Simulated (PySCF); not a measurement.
[La(P5)]2+: one run

[La(P5)]2+ (singlet). PySCF 2.14.0, RKS PBE0, La def2-SVP with ECP46, P def2-SVP; non-relativistic Hamiltonian with scalar-relativistic core potentials where named; density fitting; no spin-orbit coupling. The geometry is an unrelaxed template.

```python
mol = gto.M(atom='''
La     0.00000     0.00000     0.00000
P      1.80000     0.00000     2.40000
P      0.55620     1.71190     2.40000
P     -1.45620     1.05800     2.40000
P     -1.45620    -1.05800     2.40000
P      0.55620    -1.71190     2.40000''',
    basis={'La': 'def2-SVP', 'P': 'def2-SVP'},
    ecp={'La': 'def2-SVP'},
    charge=2, spin=0)
mf = dft.RKS(mol, xc='PBE0')
mf.grids.atom_grid = (50, 194)  # f atoms: unpruned, at least (60, 302)
mf = mf.density_fit()  # fitting sets: La def2-universal-JKFIT, P def2-universal-JKFIT
mf.conv_tol = 1e-08; mf.max_cycle = 55
mf.kernel(dm0)  # dm0: free metal ions and neutral atoms
```

Run from Python with OMP_NUM_THREADS=2; the lines above give its settings. Where DIIS fails, smearing, a level shift and second-order steps follow.
It took 4.4 s on 2 threads of Arm Neoverse V1, with other jobs on the host, peak memory 0.57 GiB.

**Question.** Where do the frontier levels lie, over both spins?

**Answer.** HOMO -15.77 eV, LUMO -13.02 eV. 

**Question.** What does the SCF print?

**Answer.** 
```
init E= -1724.80176720994
cycle= 1 E= -1736.40259100447  delta_E= -11.6  |g|= 0.808  |ddm|= 3.62
cycle= 2 E= -1732.95438979931  delta_E= 3.45  |g|= 2.88  |ddm|= 4.47
cycle= 3 E= -1736.50560653264  delta_E= -3.55  |g|= 0.538  |ddm|= 3.91
cycle= 4 E= -1736.61411545936  delta_E= -0.109  |g|= 0.175  |ddm|= 1.07
...
cycle= 10 E= -1736.62463408111  delta_E= -4.29e-10  |g|= 0.000105  |ddm|= 0.000311
cycle= 11 E= -1736.62463408559  delta_E= -4.48e-09  |g|= 4.37e-06  |ddm|= 0.000166
Extra cycle  E= -1736.62463408559  delta_E= 9.09e-12  |g|= 7.41e-06  |ddm|= 2.07e-05
converged SCF energy = -1736.62463408559
```

**Question.** What are the Mulliken charges and spins?

**Answer.** 
| atom | charge (e) | spin (e) |
| --- | --- | --- |
| La1 | 1.456 | 0.000 |
| P2 | 0.109 | 0.000 |
| P3 | 0.109 | 0.000 |
| P4 | 0.109 | 0.000 |
| P5 | 0.109 | 0.000 |
| P6 | 0.109 | 0.000 |
